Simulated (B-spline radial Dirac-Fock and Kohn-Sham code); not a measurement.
## Compton profile of Bh⁸⁷⁺

System: Bh⁸⁷⁺ in the configuration [Ar] 3d2 (predicted ground configuration).

Input file task.json (cfg lists n, l and occupation; rrms is the nuclear radius in fm):

```json
{"items": [{
  "Z": 107,
  "q": 87,
  "cfg": [[1, 0, 2], [2, 0, 2], [2, 1, 6], [3, 0, 2], [3, 1, 6], [3, 2, 2]],
  "A": 270,
  "rrms": 5.9733,
  "do": ["scatter"],
  "s": [0.0, 0.04, 0.05, 0.06, 0.08, 0.1, 0.12, 0.15, 0.18, 0.23, 0.28, 0.35, 0.43, 0.53, 0.66, 0.81, 1.0, 1.24, 1.53, 1.89, 2.34, 2.89, 3.57],
  "pz": [0, 0.1, 0.14, 0.2, 0.28, 0.4, 0.56, 0.79, 1.1, 1.6, 2.2, 3.1, 4.4, 6.2, 8.7, 12.0, 17.0, 24.0, 34.0, 49.0, 69.0],
  "hv_scatter": [2000, 10000, 17479.3, 20000, 30000, 50000, 100000, 200000]
}]}
```

Command: `python xray_run.py task.json out`

The computed values come from a radial B-spline solver: the impulse approximation on Dirac-Fock densities. pz is in atomic units of momentum; subshell profiles are per electron, for a selection of subshells; open shells are spread over both j values by their weights.

| pz | J total | J 1s1/2 | J 2p3/2 | J 3p3/2 | J 3d5/2 |
| --- | --- | --- | --- | --- | --- |
| 0 | 0.4124 | 0.00570 | 0.0126 | 0.0288 | 0.0192 |
| 1.1 | 0.4113 | 0.00570 | 0.0126 | 0.0288 | 0.0192 |
| 1.6 | 0.4101 | 0.00570 | 0.0126 | 0.0288 | 0.0192 |
| 2.2 | 0.4081 | 0.00570 | 0.0126 | 0.0288 | 0.0192 |
| 3.1 | 0.4038 | 0.00569 | 0.0126 | 0.0288 | 0.0192 |
| 4.4 | 0.3951 | 0.00568 | 0.0126 | 0.0285 | 0.0192 |
| 6.2 | 0.3778 | 0.00566 | 0.0126 | 0.0277 | 0.0192 |
| 8.7 | 0.3449 | 0.00563 | 0.0125 | 0.0253 | 0.0190 |
| 12 | 0.2910 | 0.00556 | 0.0123 | 0.0199 | 0.0183 |
| 17 | 0.2093 | 0.00543 | 0.0117 | 0.0105 | 0.0156 |
| 24 | 0.1317 | 0.00517 | 0.00999 | 0.00305 | 0.00982 |
| 34 | 0.07865 | 0.00471 | 0.00688 | 0.00153 | 0.00363 |
| 49 | 0.03990 | 0.00391 | 0.00316 | 0.00118 | 0.000651 |
| 69 | 0.01780 | 0.00288 | 0.000983 | 0.000424 | 7.52e-05 |

J(0) = 0.4124. The 3p3/2 subshell gives the largest part, 28 %.

Mean momentum ⟨p⟩ by subshell (a.u.): 1s1/2 156, 2s1/2 55.3, 2p1/2 70.5, 2p3/2 50.0, 3s1/2 27.8, 3p1/2 32.8, 3p3/2 26.9, 3d3/2 31.9, 3d5/2 30.4.
